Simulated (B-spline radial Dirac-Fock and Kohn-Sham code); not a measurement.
**Diagram lines of Ac⁸⁺**

System: Ac⁸⁺, [Xe] 4f14 5d10 6s2 6p1.

Method: relaxed Dirac-Fock hole states (ΔSCF) with Breit and QED corrections and a finite nucleus. Computed with a radial atomic solver. A line energy is the difference of two single-hole energies; the list is a selection of electric-dipole transitions between resolved j subshells. Correlation energy is missing from these numbers.

```csv
line,energy (keV),wavelength (Å)
K-O3,106.582,0.11633
K-O2,106.539,0.11637
Kβ2',105.825,0.11716
Kβ2'',105.633,0.11737
Kβ1,102.831,0.12057
Kβ3,102.091,0.12144
Kα1,90.883,0.13642
Kα2,87.671,0.14142
Lγ4,19.681,0.62997
L1-O2,19.638,0.63134
L2-P1,19.060,0.65051
Lγ6,19.003,0.65244
```
